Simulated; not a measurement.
Reactions of CH7BClNSi (`CB(N)[SiH2]Cl`).

Computed with an electronic-structure code on PBE0-D4/def2-TZVP structures; ΔE is electronic, products minus reactants. CCSD(T)/CBS adds triple-zeta CCSD(T) − MP2 to the extrapolated MP2 energy (def2 sets, frozen cores). This one scheme is used for every species. Functionals use def2-TZVPP. One conformer a species, not always the lowest.

```json
{"reaction": "`CB(N)[SiH2]Cl` → `CBN` + `[SiH]Cl`", "ωB97X-V (kJ/mol)": "193", "MP2/CBS(def2) (kJ/mol)": "196", "CCSD/CBS(def2) (kJ/mol)": "178", "PBE0-D4 (kJ/mol)": "195", "CCSD(T)/CBS(def2) (kJ/mol)": "182"}
{"reaction": "`CB(N)[SiH2]Cl` + `O[SiH2]O` → `O[SiH2]O[SiH2]Cl` + `CBN`", "ωB97X-V (kJ/mol)": "-133", "MP2/CBS(def2) (kJ/mol)": "-141", "CCSD/CBS(def2) (kJ/mol)": "-139", "PBE0-D4 (kJ/mol)": "-121", "CCSD(T)/CBS(def2) (kJ/mol)": "-135"}
{"reaction": "`CB(N)[SiH2]Cl` + CH₄ → `CB(C)[SiH2]Cl` + NH₃", "ωB97X-V (kJ/mol)": "139", "MP2/CBS(def2) (kJ/mol)": "140", "CCSD/CBS(def2) (kJ/mol)": "137", "PBE0-D4 (kJ/mol)": "139", "CCSD(T)/CBS(def2) (kJ/mol)": "138"}
{"reaction": "`CB(N)[SiH2]Cl` + `C#N` → `CB(N)[SiH2]C#N` + HCl", "ωB97X-V (kJ/mol)": "48", "MP2/CBS(def2) (kJ/mol)": "51", "CCSD/CBS(def2) (kJ/mol)": "49", "PBE0-D4 (kJ/mol)": "47", "CCSD(T)/CBS(def2) (kJ/mol)": "48"}
{"reaction": "`CB(N)[SiH2]Cl` + `O[SiH2]S[SiH2][SiH3]` → `CB(N)[SiH2][SiH3]` + `O[SiH2]S[SiH2]Cl`", "ωB97X-V (kJ/mol)": "-12", "MP2/CBS(def2) (kJ/mol)": "-13", "CCSD/CBS(def2) (kJ/mol)": "-10", "PBE0-D4 (kJ/mol)": "-13", "CCSD(T)/CBS(def2) (kJ/mol)": "-11"}
{"reaction": "`CB(N)[SiH2]Cl` + `O[SiH3]` → `CB(N)O[SiH3]` + `[SiH3]Cl`", "ωB97X-V (kJ/mol)": "-132", "MP2/CBS(def2) (kJ/mol)": "-134", "CCSD/CBS(def2) (kJ/mol)": "-135", "PBE0-D4 (kJ/mol)": "-123", "CCSD(T)/CBS(def2) (kJ/mol)": "-131"}
```

Largest T1 diagnostic: 0.014, for `C#N`.

Wall times of runs on species here (2 to 15 atoms): PBE0-D4/def2-TZVPP single point (17 runs), 0.2 to 6.5 s each on 2 to 4 threads; wB97X-V/def2-TZVPP single point (17 runs), 0.6 to 15 s each on 2 to 4 threads; PBE0-D4/def2-TZVP relaxation (17 runs), 0.65 to 94 s each on 2 to 4 threads, plus one NVIDIA H100 GPU for one of the runs; PBE0-D4/def2-TZVP vibrational analysis (11 runs), 1.5 s to 2.8 min each on 2 to 4 threads. They ran on various AMD EPYC and Arm Neoverse processors (where recorded). Some hosts and some GPUs were shared, and the program was a development build.
